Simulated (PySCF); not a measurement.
Structure elucidation problem

An unknown has the formula C4H6F2O2. Its calculated NMR data are:

1H NMR (400 MHz, computed): δ 4.37 (m, 4H), 1.68 (m, 2H).

13C{1H} NMR (computed): δ 129.4 (C), 67.7 (CH2, 2C), 26.6 (CH2).

- structure optimised with GFN2-xTB
- shielding tensors at PBE0/pcSseg-1 (GIAO)
- code: PySCF 2.14.0 with density-fitted response routines
- single conformer, equivalent nuclei averaged, isolated molecule, no relativistic terms

δ = σ(ref) − σ, references computed at the same level: TMS for 1H (σref 31.72) and 13C (σref 186.93).

Which of these isomers gave the spectra?
A. CO/C=C/OC(F)F
B. FC1(F)OCCCO1
C. C=C(F)OCOCF
D. C[C@@]1(OC(F)F)CO1

Results:

B. 

1. Rings plus π bonds: 1 (1 ring in the answer).
2. 3 carbon signals for 4 carbons: some carbons are equivalent by symmetry or fast rotation.
3. Carbon types of the structure: 1 × C, 3 × CH2, which accounts for all hydrogens.
4. δC 129.4: sp3 carbon bearing two oxygens; 4 electronegative neighbours deshield it.
5. δC 67.7: sp3 CH2 bonded to O; the inductive effect lowers its shielding.
6. δC 26.6: sp3 CH2 in a ring; a saturated carbon with 2 carbon neighbours and no heteroatom attached.
7. δH 4.37: hydrogen on an sp3 CH2 bonded to O; its carbon carries O, an electronegative neighbour.
8. δH 1.68: hydrogen on an sp3 CH2 in a ring.

The others: C[C@@]1(OC(F)F)CO1 would give 4 carbon signals, not 3; C=C(F)OCOCF would give 4 carbon signals, not 3; CO/C=C/OC(F)F would give 4 carbon signals, not 3.

Splittings by 19F in the carbon and heteronuclear signals aren't shown, as no couplings were computed. Shifts are as computed. Against solution values, carbons near 30 ppm lie about +3 ppm off and those near 130 ppm about +5 ppm. Of 1211 compounds with measured shifts, 218 miss one by over three times the rms of a fit or turn the order of signals round; such compounds aren't used in these exercises. Multiplicities follow the n + 1 count of equivalent neighbours, as no J values were calculated; m marks all less simple cases, F and P coupling included.

Run times: 4 timed runs behind this (PBE0/pcSseg-1 NMR shielding; inputs of 14 atoms) took 18 to 37 s of wall time each, on one thread of Arm Neoverse N1 or Intel Xeon 6975P-C (where recorded). Some hosts were shared with other jobs.
